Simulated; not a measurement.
Harmonic frequencies (cm⁻¹) at PBE0-D4/def2-TZVP from the program: 148, 156, 209, 256, 292, 435, 442, 541, 614, 704, 803, 853, 997, 1030, 1211, 1259, 1292, 1319, 1356, 1573, 3171.

(1) Which molecule is it?
A. `C/C(F)=C\F`
B. `FC(F)=CC(F)(F)F`
C. `FC(F)=C(F)C(F)F`
D. `FC1C(F)(F)C1(F)F`

Results:

(1) D.

Wall-clock times of runs on species here: PBE0-D4/def2-TZVP vibrational analysis (4 runs), 65 s to 3.2 min each. They ran on 2 to 4 threads of AMD EPYC 9R45 or Arm Neoverse V1 (where recorded). Some shared hosts; development build.
